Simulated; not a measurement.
```yaml
crystal:
  periodic: [false, false, false]
  atoms:
    - {symbol: F, position_ang: [-1.711315, 0.023162, 0.996856]}
    - {symbol: C, position_ang: [-1.020087, 0.515309, 0.062220]}
    - {symbol: C, position_ang: [-0.028323, -0.368625, -0.298805]}
    - {symbol: F, position_ang: [-0.475313, -1.449399, -0.705178]}
    - {symbol: O, position_ang: [0.928917, 0.111992, -1.014304]}
    - {symbol: C, position_ang: [1.225821, -0.330784, 0.155458]}
    - {symbol: F, position_ang: [1.569697, 0.531343, 0.970515]}
    - {symbol: H, position_ang: [-0.605414, 1.375729, 0.370818]}
    - {symbol: H, position_ang: [-1.617434, 0.684462, -0.730186]}
    - {symbol: H, position_ang: [1.809995, -1.140292, 0.195459]}
basis:
  gaussian: {orbitals: cc-pVDZ, final_grid: {core_spheres: 1, valence_spheres: 1, degree: 5}}
hamiltonian: {xc: {name: PBE}}
output: {forces: true}
```

```sh
$ dft run in.yaml --threads 4 --pin off --events-out ev --progress --plain --max-ram 10444MiB
```

Shortened log:

```
Functional definition: PBE
1257 factors; their error is unknown
mean field evaluation 1: about -13333.7147 eV, gradient 5.3e1 eV
mean field evaluation 2: about -13331.7171 eV, gradient 6.3e1 eV
mean field evaluation 4: about -13339.3863 eV, gradient 3.4e0 eV
mean field evaluation 8: about -13309.6757 eV, gradient 3.3e1 eV
mean field evaluation 16: about -13311.7897 eV, gradient 3.2e-3 eV
mean field -13311.78969752 eV, -489.1992483286 hartree, gradient 4.6e-5 eV, S^2 0.000000; 0 other end points of the search recorded, 0 dependent functions left out
reference -13311.78982280 eV, -489.1992529328 hartree; 28, 28 occupied and 85, 85 virtual orbitals, 1257 factors
Total energy: -13311.78982280 eV, -489.1992529328 hartree
Atom 0 at    -1.711315     0.023162     0.996856 Å, force     4.768060     3.465992    -6.446675 eV/Å
Atom 1 at    -1.020087     0.515309     0.062220 Å, force     8.788280   -16.144176     3.124713 eV/Å
Atom 2 at    -0.028323    -0.368625    -0.298805 Å, force    10.670715     6.396846    -1.181241 eV/Å
Atom 3 at    -0.475313    -1.449399    -0.705178 Å, force     3.824182    10.327453     5.238387 eV/Å
Atom 4 at     0.928917     0.111992    -1.014304 Å, force    -7.325453    -8.609854    14.639280 eV/Å
Atom 5 at     1.225821    -0.330784     0.155458 Å, force   -14.952996     9.946381   -12.035145 eV/Å
Atom 6 at     1.569697     0.531343     0.970515 Å, force    -4.973422    -4.490634    -5.348093 eV/Å
Atom 7 at    -0.605414     1.375729     0.370818 Å, force    -0.726573     0.981278     2.903159 eV/Å
Atom 8 at    -1.617434     0.684462    -0.730186 Å, force    -2.338944     2.085112    -2.658595 eV/Å
Atom 9 at     1.809995    -1.140292     0.195459 Å, force     2.266152    -3.958398     1.764211 eV/Å
Dipole moment:     0.086225    -0.002765    -0.027865 e Å
```

In this input the integration grid is far too coarse. The run converged. The result belongs to that input, not to the molecule as meant.
